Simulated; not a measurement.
All-electron atom: Md46+ in [Kr] 4d10 4f9 (the NIST ground configuration).

All-electron calculation, non-relativistic Kohn-Sham, LDA (Slater exchange, Perdew-Wang correlation), spin-unpolarised, spherical densities, point nucleus; relativity is left out, which matters for an element this heavy. Program: a radial shooting solver on a logarithmic mesh with Libxc functionals.

Energy parts (hartree):
| part | energy |
|---|---|
| total | -30757.3518 |
| kinetic | 30751.9546 |
| electron-nucleus | -68898.9310 |
| Hartree | 7806.2009 |
| exchange-correlation | -416.5763 |

Orbitals (lengths in bohr, moments of r in powers of bohr; r(max) is where P^2 peaks):
| orbital | occ. | eigenvalue (hartree) | r(max) |
|---|---|---|---|
| 1s | 2 | -4549.294 | 0.009943 |
| 2s | 2 | -861.4664 | 0.05365 |
| 2p | 6 | -838.4665 | 0.04145 |
| 3s | 2 | -273.6343 | 0.1438 |
| 3p | 6 | -262.2471 | 0.1344 |
| 3d | 10 | -240.9926 | 0.1042 |
| 4s | 2 | -116.8462 | 0.3037 |
| 4p | 6 | -111.4105 | 0.2988 |
| 4d | 10 | -101.3449 | 0.2832 |
| 4f | 9 | -87.73432 | 0.2311 |

The highest occupied level is 4f at -2387.4 eV. The electron density at the nucleus is 7.443e+05 e/bohr^3.

Timing: the calculation behind this needed 0.08 s on one thread (processor not recorded).
